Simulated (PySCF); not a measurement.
H7NO2Si2, SMILES N[Si@H](O)O[SiH3]. Atoms are numbered in the order given.

```xyz
12

N     -2.1686     0.3961     0.7738
Si    -0.9596     0.0190    -0.3873
O     -0.6024    -1.6067    -0.3214
O      0.5160     0.7307    -0.1360
Si     2.0858     0.2713     0.1714
H     -2.0057     0.2420     1.7650
H     -2.7647     1.2051     0.6265
H     -1.4828     0.4758    -1.6959
H     -1.3531    -2.2055    -0.2370
H      2.9020     1.5102     0.2992
H      2.1759    -0.4978     1.4466
H      2.6315    -0.5599    -0.9391
```

Geometry optimised at B3LYP-D3(BJ)/def2-SVP. The structure was generated by enumeration; whether it is a known compound was not checked. The values are those of a single conformer.

All values below come from PBE/def2-TZVP (PySCF).

Atomic charges (e):

```
atom  Mulliken  meta-Löwdin         IAO
----  --------  -----------  ----------
N1       -0.57        -0.73  (withheld)
Si2       0.51         1.19  (withheld)
O3       -0.48        -0.74  (withheld)
O4       -0.33        -0.80       -0.86
Si5       0.27         0.69        0.82
H6        0.23         0.24        0.27
H7        0.23         0.24        0.28
H8       -0.06        -0.14  (withheld)
H9        0.31         0.35        0.37
H10      -0.04        -0.10       -0.13
H11      -0.04        -0.11       -0.14
H12      -0.04        -0.10       -0.13
```

Q: Fill in the missing entries. (An estimate is asked for; the answer gives what the named calculation found.)

A: 
- N1, IAO: -0.86
- Si2, IAO: 1.34
- O3, IAO: -0.79
- H8, IAO: -0.17

Q: Give the Mayer and Wiberg (Löwdin basis) orders of the bonds. (An estimate is asked for; the answer gives what the named calculation found.)

A: 
```
bond     Mayer  Wiberg
-------  -----  ------
N1–Si2    1.22    1.56
Si2–O3    1.21    1.66
Si2–O4    1.15    1.55
O4–Si5    1.16    1.59
N1–H6     0.91    0.95
N1–H7     0.92    0.95
Si2–H8    0.92    0.90
O3–H9     0.88    1.02
Si5–H10   0.94    0.97
Si5–H11   0.93    0.97
Si5–H12   0.94    0.97
```
